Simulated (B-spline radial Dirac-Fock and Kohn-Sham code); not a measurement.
**Binding energies of Pa⁵⁺**

System: the Pa⁵⁺ ion, configuration 1s2 2s2 2p6 3s2 3p6 3d10 4s2 4p6 4d10 4f14 5s2 5p6 5d10 6s2 6p6, inside a Watson sphere of charge -5 and radius 1.8 Å (a model of the Madelung potential; inside it an electron's potential energy is raised by 40.0 eV); nuclear rms radius 5.6995 fm (A = 231).

The computed values come from a radial B-spline solver: Dirac-Fock (average of configuration) total-energy differences with a finite nucleus, the Breit interaction including its frequency dependence, and self-energy and vacuum-polarisation corrections. Correlation and solid-state effects are left out. Energies are counted from the vacuum level.

All terms are in eV, carry their sign (relaxation lowers the binding energy) and add up to the binding energy; ⟨r⟩ is the mean radius of the orbital in the initial state.

| subshell | −ε (Koopmans) | relaxation | Breit | self-energy | vacuum polarisation | binding energy | ⟨r⟩ (bohr) |
| --- | --- | --- | --- | --- | --- | --- | --- |
| K | 113426.6 | -101.09 | -461.93 | -326.48 | 80.28 | 112617.4 | 0.014 |
| L1 | 21295.5 | -59.41 | -56.87 | -52.91 | 12.51 | 21138.8 | 0.057 |
| L2 | 20499.9 | -65.18 | -94.12 | -4.30 | 1.39 | 20337.7 | 0.047 |
| L3 | 16870.4 | -59.29 | -50.71 | -4.79 | -0.38 | 16755.2 | 0.057 |
| M1 | 5450.6 | -32.34 | -11.09 | -12.41 | 2.92 | 5397.7 | 0.149 |
| M2 | 5090.2 | -33.91 | -18.83 | -1.30 | 0.35 | 5036.5 | 0.141 |
| M3 | 4247.6 | -30.69 | -9.39 | -1.24 | -0.12 | 4206.1 | 0.159 |
| M4 | 3677.6 | -34.36 | -8.18 | 0.83 | -0.14 | 3635.7 | 0.137 |
| M5 | 3507.0 | -33.29 | -5.34 | 0.39 | -0.13 | 3468.6 | 0.143 |
| N1 | 1435.4 | -13.56 | -2.44 | -3.26 | 0.77 | 1416.9 | 0.325 |
| N2 | 1272.5 | -13.70 | -4.30 | -0.26 | 0.08 | 1254.3 | 0.324 |
| N3 | 1051.2 | -12.03 | -1.79 | -0.25 | -0.04 | 1037.1 | 0.359 |
| N4 | 790.0 | -12.29 | -1.26 | 0.26 | -0.04 | ? | 0.357 |
| N5 | 748.9 | -11.79 | -0.59 | 0.16 | -0.04 | 736.6 | 0.367 |
| N6 | 404.7 | -12.53 | 0.11 | 0.23 | -0.03 | 392.5 | 0.359 |
| N7 | 394.2 | -12.26 | 0.40 | 0.19 | -0.03 | 382.5 | 0.364 |
| O1 | 342.1 | -4.29 | -0.47 | -0.77 | 0.19 | 336.8 | 0.685 |
| O2 | 276.8 | -4.09 | -0.85 | -0.02 | 0.01 | 271.8 | 0.714 |
| O3 | 225.2 | -3.45 | -0.26 | -0.02 | -0.02 | 221.4 | 0.788 |
| O4 | 125.4 | -2.96 | -0.09 | 0.08 | -0.01 | 122.4 | 0.884 |
| O5 | 117.5 | -2.79 | 0.03 | 0.06 | -0.01 | 114.8 | 0.910 |
| P1 | 66.11 | -0.66 | -0.09 | -0.17 | 0.04 | 65.23 | 1.475 |
| P2 | 43.68 | -0.62 | -0.15 | 0.00 | 0.00 | 42.91 | 1.602 |
| P3 | 33.09 | -0.46 | -0.04 | 0.00 | 0.00 | 32.60 | 1.771 |

Question: Which binding energy belongs in the row of N4?

Answer: 776.6 eV, the sum of the terms in that row (to rounding).

For the deepest level, K (1s), the Breit terms make up -0.410 % of the binding energy, QED -0.219 % and orbital relaxation -0.090 %.

Spin-orbit splittings: 2p 3582.4 eV, 3p 830.3 eV, 3d 167.1 eV, 4p 217.2 eV, 4d 40.05 eV, 4f 9.94 eV, 5p 50.40 eV, 5d 7.61 eV.
